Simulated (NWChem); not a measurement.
```tsv
	SMILES	formula	geometry optimised at
A	O=[Si]=O	SiO2	PBE0/def2-SVP
B	FC(Br)Br	CHBr2F	PBE0/def2-SVP
C	C#CC=C	C4H4	PBE0/def2-SVP
D	N#CCCC	C4H7N	PBE0/def2-SVP
```

### Question
Rank by dipole moment, lowest first, as NWChem gives it at B3LYP/def2-SVPD. Flexible species stand in one conformer each, which need not be the lowest.

### Answer
A (0.00 D), C (0.39 D), B (1.12 D), D (4.25 D)
